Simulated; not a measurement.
Correlation energies from several functionals, in hartree. Species: Cs+ [Xe]; Pd [Kr] 4d10; Am+ [Rn] 5f7 7s1. All-electron calculation, non-relativistic Kohn-Sham, exchange-only B88, spin-polarised, spherical densities, point nucleus. Program: a radial shooting solver on a logarithmic mesh with Libxc functionals. Every spin shell is full or empty, so the densities are truly spherical. Functionals are evaluated on that one density, not self-consistently.

| functional | Cs+ | Pd | Am+ |
|---|---|---|---|
| PW92 | -5.2389 | -4.3387 | -9.9773 |
| PZ | -5.2397 | -4.3366 | -9.9808 |
| PBE | -2.9468 | -2.4106 | -5.9474 |
| PBEsol | -3.3293 | -2.7315 | -6.6364 |
| P86 | -3.3421 | -2.7320 | -6.6689 |
| AM05 | -4.8874 | -4.0346 | -9.4368 |
| TPSS | -2.9487 | -2.4124 | -5.9431 |
| revTPSS | -2.9833 | -2.4433 | -5.9882 |
| SCAN | -2.9363 | -2.4172 | -6.0111 |
| r2SCAN | -2.9554 | -2.4307 | -6.0227 |
| B95 | -3.6060 | -2.9191 | -7.4307 |

Cost: 3 timed runs behind this took 0.19 to 0.3 s of wall time each, on one thread (processor not recorded).
